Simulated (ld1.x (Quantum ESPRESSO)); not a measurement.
## Scattering properties, PAW potential for O (Z = 8)

* Element: oxygen
* Generator: ld1.x (Quantum ESPRESSO) 7.5
* Type: PAW
* Functional: PBEsol
* Relativity: scalar-relativistic
* Frozen core: [He]
* Valence charge: 6
* Reference configuration: 2s1 2p5
* Partial waves: 2s (bound): rcut 0.50, rcutus 0.60 bohr; 2s channel at -1.45 Ry: rcut 0.50, rcutus 0.60 bohr; 2p (bound): rcut 0.60, rcutus 0.82 bohr; 2p channel at 1 Ry: rcut 0.60, rcutus 0.82 bohr; 3d channel at 0.45 Ry: rcut 0.60, rcutus 0.80 bohr
* Local potential: all-electron potential smoothed inside 0.56 bohr (lloc = -1)
* Core correction: Bessel-smoothed model core inside 0.75 bohr
* Augmentation charge: BESSEL, radius 0.46 bohr

The phase is arctan(r·u′/u) with u = r·R(r), unwrapped; energies in Ry, scanned from -4 to 5 Ry. A pole is an energy at which the radial function vanishes at the test radius. The pseudo phase is shifted by a multiple of π to meet the all-electron one at the reference energy, and phase errors are pseudo minus all-electron; the curves can meet again beyond the range given. Levels narrower than the energy grid can be missing from the lists of poles.

Question: For each channel, where are the poles, and over which energies does the pseudopotential scatter like the atom?

Answer:

```json
{"channel": "s", "radius (bohr)": "0.90", "reference energy (Ry)": "-1.78", "poles, all-electron": "none", "poles, pseudo": "none", "unbroken range about the reference energy with phases within 0.05 rad": "the whole range", "phase error 1 Ry above the reference energy (rad)": "-0.000"}
{"channel": "p", "radius (bohr)": "0.90", "reference energy (Ry)": "-0.69", "poles, all-electron": "none", "poles, pseudo": "none", "unbroken range about the reference energy with phases within 0.05 rad": "the whole range", "phase error 1 Ry above the reference energy (rad)": "+0.000"}
{"channel": "d", "radius (bohr)": "0.90", "reference energy (Ry)": "0.45", "poles, all-electron": "none", "poles, pseudo": "none", "unbroken range about the reference energy with phases within 0.05 rad": "the whole range", "phase error 1 Ry above the reference energy (rad)": "+0.000"}
```

The ghost test of this file was not conclusive. Its overlap operator is not positive definite in a basis up to 400 Ry (lowest eigenvalue s -0.0012, d -0.42), so the file is unfit for use: the generalised eigenproblem breaks down once the basis is large enough, and its test numbers describe a broken file.

Phases in the s channel:

| E (Ry) | all-electron | pseudo |
| --- | --- | --- |
| -4.00 | 0.564 | 0.562 |
| -3.52 | 0.461 | 0.460 |
| -3.04 | 0.342 | 0.341 |
| -2.56 | 0.205 | 0.205 |
| -2.08 | 0.052 | 0.052 |
| -1.60 | -0.111 | -0.111 |
| -1.12 | -0.278 | -0.278 |
| -0.64 | -0.438 | -0.439 |
| -0.16 | -0.586 | -0.587 |
| 0.32 | -0.717 | -0.719 |
| 0.80 | -0.831 | -0.834 |
| 1.28 | -0.927 | -0.932 |
| 1.76 | -1.010 | -1.015 |
| 2.24 | -1.080 | -1.087 |
| 2.72 | -1.140 | -1.148 |
| 3.20 | -1.192 | -1.202 |
| 3.68 | -1.237 | -1.249 |
| 4.16 | -1.276 | -1.290 |
| 4.64 | -1.310 | -1.328 |

Timing: the calculation behind this took 0.74 s of wall time on one thread (processor not recorded).
